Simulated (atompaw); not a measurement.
# Cutoff test, thulium, PAW (atompaw)

```json
{
 "Element": "Tm",
 "Generator": "atompaw 4.2.0.5",
 "Type": "PAW",
 "Functional": "PBEsol",
 "Relativity": "scalar-relativistic",
 "Frozen core": "[Xe]",
 "Valence charge": "15",
 "Reference configuration": "4f13 5d0 6s2 6p0",
 "Partial waves": "6s (bound): rc 3.00 bohr; 6s channel at 2.25 Ry: rc 3.00 bohr; 6p (bound, empty): rc 3.00 bohr; 6p channel at 0.5 Ry: rc 3.00 bohr; 5d (bound, empty): rc 3.00 bohr; 5d channel at 0.8 Ry: rc 3.00 bohr; 4f (bound): rc 1.15 bohr; 4f channel at 0.7 Ry: rc 1.15 bohr",
 "Local potential": "bessel scheme, radius 2.95 bohr",
 "Core correction": "smooth core density matched at 2.05 bohr",
 "Augmentation charge": "sinc compensation charge, radius 2.80 bohr; PAW radius 3.00 bohr; waves and projectors: custom rrkj gramschmidtortho"
}
```

The pseudo-atom Hamiltonian at the reference potential is diagonalised in spherical Bessel functions j_l(qr) that vanish at 20 bohr, with q² up to the cutoff. All-electron valence levels (Ry): 6s -0.2862, 6p -0.0808, 5d -0.0591, 4f -0.2309.

Question: How do the lowest levels (Ry) of each channel move with the cutoff, and are there ghosts?

Answer:

```csv
cutoff (Ry),s #1,s #2,p #1,p #2,d #1,d #2,f #1,f #2,Σ f·Δε (mRy)
8,-0.2861,0.0042,-1.0682,-0.0807,-0.0566,0.0598,0.0987,0.2131,4285.2
21,-0.2862,0.0042,-1.1059,-0.0808,-0.0591,0.0592,0.0987,0.2130,4285.1
45,-0.2862,0.0042,-1.1074,-0.0808,-0.0591,0.0592,0.0987,0.2126,4284.8
90,-0.2862,0.0042,-1.1076,-0.0808,-0.0591,0.0592,-0.2178,0.0987,170.7
160,-0.2862,0.0042,-1.1076,-0.0808,-0.0591,0.0592,-0.2306,0.0987,4.0
300,-0.2862,0.0042,-1.1076,-0.0808,-0.0591,0.0592,-0.2309,0.0987,0.3
400,-0.2862,0.0042,-1.1076,-0.0808,-0.0591,0.0592,-0.2309,0.0987,0.0
```

Result: ghost state, extra bound levels that the all-electron valence spectrum of the same l lacks: p at -15.1 eV (a true bound ghost makes a file unfit for plane-wave use); 10 mRy is reached at 160 Ry and 1 mRy at 230 Ry.

Run time: the atompaw run behind this took 44 s of wall time on one thread (processor not recorded).
